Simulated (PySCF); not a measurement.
C6H10O.
Cartesian coordinates in Å at the GFN2-xTB level; atoms count from 1:
```xyz
17
C6H10O angstrom
C      3.1118    0.3741    0.0996
C      1.7526    0.8827   -0.2342
C      0.6164    0.2383    0.0304
C     -0.6878    0.7548   -0.3112
C     -1.8497    0.1510   -0.0570
C     -2.0191   -1.1687    0.6396
O     -3.3677   -1.4915    0.8896
H      3.7047    0.2560   -0.8079
H      3.0566   -0.5848    0.6093
H      3.6355    1.0848    0.7394
H      1.7191    1.8459   -0.7283
H      0.6498   -0.7250    0.5204
H     -0.6956    1.7114   -0.8178
H     -2.7755    0.6148   -0.3710
H     -1.6420   -1.9826    0.0104
H     -1.4468   -1.1767    1.5816
H     -3.7693   -0.7727    1.3902
```

Computed, not measured: PySCF 2.14.0, density-fitted response routines, TDDFT B3LYP/def2-SVPD, vertical, gas phase, core orbitals frozen in the response.

Frontier orbitals with the atoms that hold most of them (Löwdin shares over 4%, at most four atoms; ? is withheld):

```tsv
orbital	ε (eV)	atoms
LUMO+2	0.67	C1 28%, H9 9%, H8 9%, O7 8%
LUMO+1	0.41	O7 25%, H17 18%, C6 14%, C5 9%
LUMO	-1.01	C2 24%, C5 23%, C4 14%, C3 14%
HOMO	-6.23	?
HOMO-1	-7.79	?
HOMO-2	-8.70	C3 22%, C4 22%, C2 11%, C5 11%
HOMO-3	-9.40	O7 25%, C4 14%, C6 12%, C3 11%
```

Question: Give the leading atoms of the HOMO-1.

Answer: O7 (bonded to C and H) 61%; C6 (bonded to C, O and 2 H) 12%; H16 (bonded to C) 7%; C5 (bonded to 2 C and H) 6%. By element: oxygen 61%, carbon 19% or more, hydrogen 7% or more.

Question: Which atoms hold the HOMO, and with what shares?

Answer: C5 (bonded to 2 C and H) 24%; C2 (bonded to 2 C and H) 20%; C4 (bonded to 2 C and H) 18%; C3 (bonded to 2 C and H) 15%.

Question: The HOMO–LUMO gap is 5.22 eV. Where does the response calculation put the lowest singlet, and from which orbitals?

Answer: S1 is at 5.28 eV (f = 0.634), 0.06 eV above the gap, made of HOMO→LUMO (92%). Without the coupling terms of the response equations the lowest excitation would equal the gap.

Question: One configuration dominates each of S1, S2, S3 and S8. Which, and how do the shares of the two leading atoms of either orbital change from the occupied to the empty one?

Answer: 
- S1 (5.28 eV, f 0.634), HOMO→LUMO (92%): C5 24% → 23%, C2 20% → 24%
- S2 (5.85 eV, f 0.0024), HOMO→LUMO+1 (84%): C5 24% → 9%, C2 20% → at most 10%, O7 at most 16% → 25%, H17 at most 16% → 18%
- S3 (5.94 eV, f 0.099), HOMO-1→LUMO (81%): O7 61% → at most 14%, C6 12% → at most 14%, C2 at most 7% → 24%, C5 6% → 23%
- S8 (7.02 eV, f 0.0059), HOMO-1→LUMO+1 (82%): O7 61% → 25%, C6 12% → 14%, H17 at most 7% → 18%

One conformer stands for the species.

Run time: the TDDFT B3LYP/def2-SVPD run behind this (17 atoms in its input) took 29 s of wall time on one thread of Arm Neoverse V2, with a peak memory of 0.87 GiB. The host was shared, so the time is rough.
